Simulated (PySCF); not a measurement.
C₆HF₅.
Bonds: F1–C2, C2–C3 (aromatic), C3–C4 (aromatic), C4–F5, C4–C6 (aromatic), C6–F7, C6–C8 (aromatic), C8–F9, C8–C10 (aromatic), C10–F11, C2–C10 (aromatic). Hydrogens: H12 on C3.

Computed with PySCF at wB97X-D/pcSseg-2, non-relativistic, on one gas-phase PBE0-D3(BJ)/def2-TZVP geometry that isn't relaxed in the solvent. The solvent is an IEF-PCM continuum (cavity from Bondi-type radii × 1.2). The model holds no explicit solvent molecules, cavitation or dispersion.

Gas phase at wB97X-D/pcSseg-2: HOMO -9.46 eV, LUMO 0.72 eV, dipole 1.37 D.

Task: What does the continuum do to the energy, the frontier levels and the dipole at wB97X-D/pcSseg-2 in chloroform?

Result: 
| solvent | ε | E(solvent) − E(gas) (kcal/mol) | polarisation term (kcal/mol) | distortion of the solute (kcal/mol) | HOMO (eV) | LUMO (eV) | dipole (D) |
| --- | --- | --- | --- | --- | --- | --- | --- |
| chloroform | 4.711 | -2.11 | -2.31 | 0.20 | -9.28 | 0.95 | 1.69 |

The polarisation term is half the interaction of the solute with the surface charges that it induces; the rest is the cost of distorting the solute's density. The sum is the electrostatic part of solvation alone.

Task: Which radius a makes the point-dipole formula ΔE = −[(ε − 1)/(2ε + 1)]·μ²/a³ give the value in chloroform, with the gas-phase dipole?

Result: μ = 0.538 au and |ΔE| = 0.00336 Eh give a = 1.66 Å; the farthest nucleus lies 2.71 Å from the centroid of the nuclei, so such a sphere wouldn't even hold the nuclei. The formula assumes a rigid point dipole at the centre of a sphere.

wB97X-D is run here without its empirical dispersion term; that term would change no orbital, density or response property at a fixed geometry.

Timing: of two timed runs behind this (wB97X-D/pcSseg-2 NMR shielding; inputs of 12 atoms), the shorter needed 3.4 min of wall time and the longer 3.5 min, on 2 threads of Intel Xeon at 2.5 GHz. The hosts were shared, so the times are rough.
